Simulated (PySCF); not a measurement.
**Dipole response of At⁻ (astatine, charge -1)**

[Rn], closed-shell 1S. All numbers are calculated (PySCF 2.14, the spin-free X2C one-electron Hamiltonian (Gaussian nucleus), in x2c-TZVPPall with one added diffuse shell each of s, p, d, f type (12s8p7d4f, 99 functions)). Coupled (time-dependent) response in atomic units; α is the mean over directions.

```json
{"method": "UHF", "mean α (bohr³)": "64.72", "C₆ (like pair)": "1052", "S(−4)": "698.3"}
{"method": "PBE", "mean α (bohr³)": "74.45", "C₆ (like pair)": "1274", "S(−4)": "957.5"}
{"method": "PBE0", "mean α (bohr³)": "70.67", "C₆ (like pair)": "1181", "S(−4)": "863.6"}
```

S(−4) is the Cauchy moment in α(ω) = α(0) + S(−4) ω² + …

α(iu) at PBE:

| u (hartree) | α(iu) (bohr³) |
| --- | --- |
| 0 | 74.45 |
| 0.0500 | 72.14 |
| 0.100 | 66.13 |
| 0.200 | 50.34 |
| 0.300 | 36.89 |
| 0.500 | 21.13 |
| 0.750 | 12.43 |
| 1.00 | 8.337 |
| 1.50 | 4.702 |
| 2.00 | 3.127 |
| 3.00 | 1.741 |
| 5.00 | 0.7934 |

A single London oscillator, α(iu) = α/(1 + u²/ω²), gives C₆ = (3/4) ω α². Matching the computed C₆ needs ω = 4 × 1274 / (3 × 74.45²) = 0.306 hartree.

For an ion, C₆ is the dispersion term alone; charge-induced terms of lower order in 1/R come first.

Spin-orbit coupling, which splits the p, d and f shells strongly at this Z, is absent.
